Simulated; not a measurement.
A set of 12 reactions (redistribution), with CCSD(T)/CBS values in kJ/mol:

| reaction | ΔE |
| --- | --- |
| `[F][Al]([SH])[Br]` + `BCO[SiH3]` → `BC[O][Al]([F])[SH]` + `[SiH3]Br` | 22.8 |
| `O[SiH2][SiH](O)[SiH3]` + `[OH][GaH][GaH2]` → `O[SiH]([SiH3])[GaH2]` + `O[SiH2][GaH][OH]` | 6.8 |
| `[OH][Zr]([Cl])([Cl])[Cl]` + `[NH2][Mo]([F])(=[S])=[S]` → `[NH2][Zr]([Cl])([Cl])[Cl]` + `[OH][Mo]([F])(=[S])=[S]` | 58.5 |
| `[F][SbH][SbH2]` + `[SiH3]OP` → `[F][SbH][SiH3]` + `P[O][SbH2]` | 134.9 |
| `N[Si@H](Cl)[Si@@H](N)F` + `[OH][Ga]([SH])[SH]` → `N[Si@H](Cl)[Si@@H](N)O` + `[F][Ga]([SH])[SH]` | 17.1 |
| `[OH][Ge]([OH])([OH])[SiH3]` + `CB(C)O` → `[CH3][Ge]([OH])([OH])[SiH3]` + `CB(O)O` | -65.2 |
| `OC[SiH]1C[SiH2]1` + `C[SiH](O)S` → `O[SiH]1C[SiH2]1` + `C[SiH](S)CO` | 13.7 |
| `FB([SiH3])C[SiH3]` + `C[CH2][SnH3]` → `FBC[SiH3]` + `C[CH]([SiH3])[SnH3]` | -26.8 |
| `FB(F)[SeH]` + `CC[SiH2]N` → `NB(F)F` + `CC[SiH2][SeH]` | -82.0 |
| `N[Si](Cl)(Cl)Cl` + `O=C=[N][Hf]([F])([F])[F]` → `O=C=N[Si](Cl)(Cl)Cl` + `[NH2][Hf]([F])([F])[F]` | 44.7 |
| `C[CH2][Mg][CH3]` + `CO[CH2][SbH2]` → `C[O][Mg][CH3]` + `CC[CH2][SbH2]` | -207.5 |
| `[BH2][Al]([NH2])[NH2]` + `[CH3][Al]([Cl])[Br]` → `[BH2][Al]([CH3])[NH2]` + `[NH2][Al]([Cl])[Br]` | 1.5 |

Program: an electronic-structure code. Geometries: PBE0-D4/def2-TZVP. ΔE: electronic, gas phase. CCSD(T)/CBS is the MP2 limit (def2-TZVPP, def2-QZVPP) plus CCSD(T) − MP2 in def2-TZVPP, frozen cores. This one scheme is used for every species. Functionals use def2-TZVPP. B3LYP here is the variant with VWN-RPA as its local correlation; programs differ in this. Elements past krypton have def2 core potentials. For Br, Ga, Ge, Hf, Mg, Mo, Sb, Se, Sn, Zr outer-core shells are correlated without core-valence functions, which leaves a few kJ/mol of doubt a bond. Scalar relativity is left out up to krypton. One conformer a species, not always the lowest. Close contacts that the SMILES don't draw, and that count in the energies: H···Si 1.64 Å in `OC[SiH]1C[SiH2]1`; H···Si 1.63 Å in `O[SiH]1C[SiH2]1`.

Q: Give the mean, mean absolute and largest difference (level minus CCSD(T)/CBS, kJ/mol) for: r2SCAN-D4, PBE0-D4, B3LYP-D4, ωB97X-V, r2SCAN, PBE0, MP2/def2-TZVPP, SCS-MP2/def2-TZVPP, CCSD/def2-TZVPP, HF/def2-QZVPP, MP2/def2-QZVPP, HF/CBS(def2), MP2/CBS(def2), CCSD/CBS(def2). (Best estimate.)

A: The calculation gave: 
```json
{"level": "r2SCAN-D4", "mean": "-0.5", "mean absolute": "3.3", "largest": "8.1"}
{"level": "PBE0-D4", "mean": "-0.2", "mean absolute": "3.9", "largest": "10.7"}
{"level": "B3LYP-D4", "mean": "0.1", "mean absolute": "2.9", "largest": "8.1"}
{"level": "ωB97X-V", "mean": "0.1", "mean absolute": "3.2", "largest": "-6.8"}
{"level": "r2SCAN", "mean": "-0.3", "mean absolute": "3.5", "largest": "8.6"}
{"level": "PBE0", "mean": "0.4", "mean absolute": "4.0", "largest": "12.4"}
{"level": "MP2/def2-TZVPP", "mean": "-0.4", "mean absolute": "2.6", "largest": "8.1"}
{"level": "SCS-MP2/def2-TZVPP", "mean": "0.1", "mean absolute": "2.0", "largest": "-4.4"}
{"level": "CCSD/def2-TZVPP", "mean": "0.7", "mean absolute": "1.7", "largest": "2.8"}
{"level": "HF/def2-QZVPP", "mean": "2.4", "mean absolute": "5.5", "largest": "13.2"}
{"level": "MP2/def2-QZVPP", "mean": "-0.7", "mean absolute": "2.7", "largest": "-9.4"}
{"level": "HF/CBS(def2)", "mean": "2.4", "mean absolute": "5.5", "largest": "13.0"}
{"level": "MP2/CBS(def2)", "mean": "-0.9", "mean absolute": "3.1", "largest": "-10.8"}
{"level": "CCSD/CBS(def2)", "mean": "0.1", "mean absolute": "1.0", "largest": "-2.7"}
```

The largest T1 diagnostic in the set is 0.025, for `[OH][Mo]([F])(=[S])=[S]` (customary mark 0.02).

CCSD(T)/CBS is a level of theory with its own doubt, and the functionals carry their triple-zeta basis error, so these figures describe this set and don't rank the functionals.

Wall-clock times of runs on species here (5 to 14 atoms): PBE0-D4/def2-TZVPP single point (48 runs), 0.9 to 30 s each on 2 to 4 threads, plus one NVIDIA H100 GPU for 4 of the runs; r2SCAN-D4/def2-TZVPP single point (48 runs), 1.8 to 26 s each on 2 to 4 threads, plus one NVIDIA H100 GPU for 4 of the runs; wB97X-V/def2-TZVPP single point (48 runs), 2.5 to 26 s each on 2 to 4 threads, plus one NVIDIA H100 GPU for 4 of the runs; PBE0-D4/def2-TZVP relaxation (48 runs), 5.5 s to 6.1 min each on 2 to 4 threads, plus one NVIDIA H100 GPU for 6 of the runs; CCSD(T)/def2-QZVPP single point (4 runs), 10 s to 2.1 min each on 2 to 4 threads, plus one NVIDIA H100 GPU for 3 of the runs; CCSD(T)/def2-TZVPP single point (48 runs), 2.5 s to 12 min each on 2 to 4 threads, plus one NVIDIA H100 GPU for 8 of the runs. They ran on various AMD EPYC, Arm Neoverse and Intel Xeon processors (where recorded). Some hosts and some GPUs were shared, and the program was a development build.
